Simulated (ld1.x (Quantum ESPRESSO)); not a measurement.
Plane-wave convergence, TM potential for actinium

ld1.x (Quantum ESPRESSO) 7.5 input, shortened:

```
&input
   title='Ac', zed=89., rel=2, dft='PZ', iswitch=3,
   config='[Rn] 5f-2 6d1 7s2 7p0', rel_dist='average'
 /
 &inputp
   pseudotype=2, tm=.true., lloc=-1, rcloc=2.70,
   nlcc=.true., new_core_ps=.true.
 /
4
7S  1  0   2.00   0.00  3.45  3.45  0.0
6P  2  1   6.00   0.00  1.85  1.85  0.0
6D  3  2   1.00   0.00  4.20  4.20  0.0
5F  4  3  -2.00  -0.05  3.35  3.35  0.0
 &test
   configts(1)='6p6 6d1 7s2 7p0'
 /
```

Open shells are filled in proportion to 2j + 1 (rel_dist='average').

The pseudo-atom Hamiltonian at the reference potential is diagonalised in spherical Bessel functions j_l(qr) that vanish at 20 bohr, with q² up to the cutoff. All-electron valence levels (Ry): 7s -0.3005, 6p1/2 -1.8576, 7p1/2 -0.1216, 6p3/2 -1.3585, 7p3/2 -0.0830, 6d3/2 -0.1918, 6d5/2 -0.1638.

Question: How do the lowest levels (Ry) of each channel move with the cutoff, and are there ghosts?

Answer:

| cutoff (Ry) | s #1 | s #2 | p1/2 #1 | p1/2 #2 | p1/2 #3 | p3/2 #1 | p3/2 #2 | d3/2 #1 | d3/2 #2 | d5/2 #1 | d5/2 #2 | f5/2 #1 | f5/2 #2 | f7/2 #1 | Σ f·Δε (mRy) |
| --- | --- | --- | --- | --- | --- | --- | --- | --- | --- | --- | --- | --- | --- | --- | --- |
| 8 | -2.8685 | -0.3003 | -1.6173 | -0.0815 | 0.0550 | -1.2900 | -0.0767 | -0.1912 | 0.0458 | -0.1634 | 0.0484 | 0.0899 | 0.1857 | 0.0899 | 755.2 |
| 12 | -2.9915 | -0.3004 | -1.7342 | -0.0982 | 0.0491 | -1.3212 | -0.0791 | -0.1918 | 0.0458 | -0.1637 | 0.0483 | 0.0895 | 0.1812 | 0.0894 | 396.3 |
| 18 | -3.0097 | -0.3005 | -1.8286 | -0.1119 | 0.0449 | -1.3526 | -0.0821 | -0.1918 | 0.0457 | -0.1637 | 0.0483 | 0.0817 | 0.1190 | 0.0831 | 81.6 |
| 25 | -3.0115 | -0.3005 | -1.8533 | -0.1158 | 0.0438 | -1.3558 | -0.0824 | -0.1918 | 0.0457 | -0.1637 | 0.0483 | -0.0043 | 0.0936 | 0.0219 | 19.5 |
| 35 | -3.0116 | -0.3005 | -1.8546 | -0.1160 | 0.0438 | -1.3575 | -0.0826 | -0.1918 | 0.0457 | -0.1637 | 0.0483 | -0.0191 | 0.0932 | 0.0111 | 10.1 |
| 45 | -3.0116 | -0.3005 | -1.8566 | -0.1163 | 0.0437 | -1.3583 | -0.0827 | -0.1918 | 0.0457 | -0.1637 | 0.0483 | -0.0192 | 0.0932 | 0.0110 | 2.7 |
| 55 | -3.0116 | -0.3005 | -1.8574 | -0.1164 | 0.0437 | -1.3584 | -0.0827 | -0.1918 | 0.0457 | -0.1637 | 0.0483 | -0.0192 | 0.0932 | 0.0109 | 1.0 |
| 70 | -3.0116 | -0.3005 | -1.8575 | -0.1164 | 0.0437 | -1.3585 | -0.0827 | -0.1918 | 0.0457 | -0.1637 | 0.0483 | -0.0193 | 0.0932 | 0.0109 | 0.3 |
| 400 | -3.0116 | -0.3005 | -1.8576 | -0.1164 | 0.0436 | -1.3585 | -0.0827 | -0.1918 | 0.0457 | -0.1637 | 0.0483 | -0.0193 | 0.0932 | 0.0109 | 0.0 |

Result: ghost state, extra bound levels that the all-electron valence spectrum of the same l lacks: s at -41.0 eV (a true bound ghost makes a file unfit for plane-wave use); 10 mRy is reached at 40 Ry and 1 mRy at 55 Ry.

Run time: the calculation behind this took 2.1 s on one thread (processor not recorded).
